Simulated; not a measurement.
CH₅BSSi. The species carries charge 0 and has multiplicity 1. The bonds changed during the relaxation, so this is another structure than the one it started from.

Z-matrix (Å, degrees):
```
C
B 1 1.582
Si 1 1.874 2 67.8
S 1 1.802 2 71.3 3 -110.1
H 1 1.083 2 138.7 3 139.3
H 2 1.188 1 135.9 3 -149.0
H 3 1.487 1 118.3 2 -118.4
H 3 1.482 1 110.6 2 110.1
H 4 1.353 1 99.4 2 -87.6
```

**Question.** List the harmonic frequencies (cm⁻¹, unscaled) at PBE0-D4/def2-TZVP. (An estimate is asked.)

**Answer.** The calculation gave: 213, 354, 485, 544, 566, 594, 665, 688, 732, 752, 843, 910, 926, 958, 1010, 1089, 2211, 2251, 2617, 2679, 3199.

**Question.** Is this a minimum?

**Answer.** Yes, all 21 modes are real.

**Question.** Give the ideal-gas thermochemistry at 298.15 K and 1 bar (rigid rotor, harmonic oscillator; point group C1, symmetry number 1).

**Answer.** Zero-point energy 145.3 kJ/mol; H(298) − E = 161.4 kJ/mol; entropy 301.4 J/(mol·K), of which translation 164.7, rotation 106.3, vibration 30.5; G(298) − E = 71.5 kJ/mol.

**Question.** And at 400, 500, 600, 800 and 1000 K?

**Answer.** 
```csv
T (K),H − E (kJ/mol),S (J/mol/K),G − E (kJ/mol)
400,171.9,331.5,39.3
500,184.1,358.6,4.8
600,197.6,383.2,-32.3
800,227.6,426.2,-113.4
1000,260.3,462.7,-202.4
```

Wall-clock times of runs on this molecule (9 atoms): PBE0-D4/def2-TZVP relaxation, 32 s; PBE0-D4/def2-TZVP vibrational analysis, 2 min. They ran on 2 threads of Arm Neoverse V2. The hosts were shared, and the program was a development build.
